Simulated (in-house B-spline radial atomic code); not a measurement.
# Th5+: [Xe] 4f14 5d10 6s2 (6p1/2)2 (6p3/2)3

Level of theory: Dirac-Hartree-Fock, average of the jj configuration, Fermi nucleus of rms radius 5.7848 fm; calculated with a radial B-spline atomic code at the basis-set limit.

Effective charges: Z_r = [3n² - l(l+1)]/(2<r>) from the radius, Z_e = n√(-2ε) from the energy, and Slater's rules. Values are occupation-weighted means over j. An effective charge above Z reflects the relativistic contraction of the inner shells.

| shell | electrons | ε (eV) | <r> (bohr) | Z_r | Z_e | Slater |
| --- | --- | --- | --- | --- | --- | --- |
| 1s | 2 | -110480 | 0.0141 | 106.35 | 90.11 | 89.70 |
| 2s | 2 | -20689 | 0.05845 | 102.66 | 77.99 | 85.85 |
| 2p | 6 | -17618 | 0.05414 | 92.36 | 71.97 | 85.85 |
| 3s | 2 | -5302 | 0.1519 | 88.86 | 59.22 | 78.75 |
| 3p | 6 | -4418.5 | 0.1549 | 80.68 | 54.06 | 78.75 |
| 3d | 10 | -3496 | 0.1423 | 73.78 | 48.09 | 68.85 |
| 4s | 2 | -1412.9 | 0.3313 | 72.44 | 40.76 | 62.25 |
| 4p | 6 | -1115.3 | 0.3534 | 65.09 | 36.22 | 62.25 |
| 4d | 10 | -767.31 | 0.3696 | 56.82 | 30.04 | 50.85 |
| 4f | 14 | -409.74 | 0.3699 | 48.66 | 21.95 | 39.45 |
| 5s | 2 | -361.31 | 0.7019 | 53.43 | 25.77 | 32.35 |
| 5p | 6 | -266.52 | 0.7828 | 46.63 | 22.13 | 32.35 |
| 5d | 10 | -150.27 | 0.9269 | 37.22 | 16.62 | 18.85 |
| 6s | 2 | -99.898 | 1.521 | 35.51 | 16.26 | 12.60 |
| 6p | 5 | -73.776 | 1.757 | 30.17 | 13.97 | 12.60 |

The least bound orbital is 6p3/2 at -70.06 eV, and it is also the most diffuse (<r> = 1.823 bohr).

For the 1s electron the small component carries 12.1 % of the norm, the zero-frequency Breit interaction raises the level by 473.1 eV, self-energy by 320.4 eV, and vacuum polarisation lowers it by 77.33 eV.

The density falls to 0.001 bohr⁻³ at 3.366 bohr; Σ<r²> = 42.733 bohr² gives, by the non-relativistic formula and without the paramagnetism of open shells, a Langevin diamagnetic susceptibility of -33.84×10⁻⁶ cm³/mol.

Run time: the calculation behind this took 1.1 s of wall time on one thread (processor not recorded).
